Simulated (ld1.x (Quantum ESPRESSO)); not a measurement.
**hydrogen (H) ultrasoft: all-electron and pseudo phase curves**

| Quantity | Value |
| --- | --- |
| Element | hydrogen |
| Generator | ld1.x (Quantum ESPRESSO) 7.5 |
| Type | ultrasoft |
| Functional | PBE |
| Relativity | scalar-relativistic |
| Frozen core | none |
| Valence charge | 1 |
| Reference configuration | 1s1 |
| Partial waves | 1s (bound): rcut 1.05, rcutus 1.30 bohr; 1s channel at 0.65 Ry: rcut 1.05, rcutus 1.30 bohr; 2p channel at 0.15 Ry: rcut 1.05, rcutus 1.42 bohr; 2p channel at 1.3 Ry: rcut 1.05, rcutus 1.42 bohr |
| Local potential | all-electron potential smoothed inside 1.00 bohr (lloc = -2) |
| Core correction | none |
| Augmentation charge | PSQ, radius 1.00 bohr |

The phase is arctan(r·u′/u) with u = r·R(r), unwrapped; energies in Ry, scanned from -2 to 5 Ry. A pole is an energy at which the radial function vanishes at the test radius. The pseudo phase is shifted by a multiple of π to meet the all-electron one at the reference energy, and phase errors are pseudo minus all-electron; the curves can meet again beyond the range given. Levels narrower than the energy grid can be missing from the lists of poles.

```tsv
channel	radius (bohr)	reference energy (Ry)	poles, all-electron	poles, pseudo	unbroken range about the reference energy with phases within 0.05 rad	phase error 1 Ry above the reference energy (rad)
s	1.56	-0.48	1.26	1.26	the whole range	+0.000
p	1.56	0.15	none	none	the whole range	+0.000
```

Phases in the s channel:

```csv
E (Ry),all-electron,pseudo
-2.00,0.966,0.966
-1.52,0.792,0.792
-1.04,0.433,0.433
-0.56,-0.291,-0.291
-0.08,-0.979,-0.979
0.40,-1.314,-1.314
0.88,-1.484,-1.484
1.36,-1.590,-1.590
1.84,-1.667,-1.667
2.32,-1.732,-1.732
2.80,-1.795,-1.794
3.28,-1.861,-1.861
3.76,-1.940,-1.939
4.24,-2.041,-2.040
4.72,-2.187,-2.183
```

Timing: the run behind this took 0.38 s (wall time) on one thread (processor not recorded).
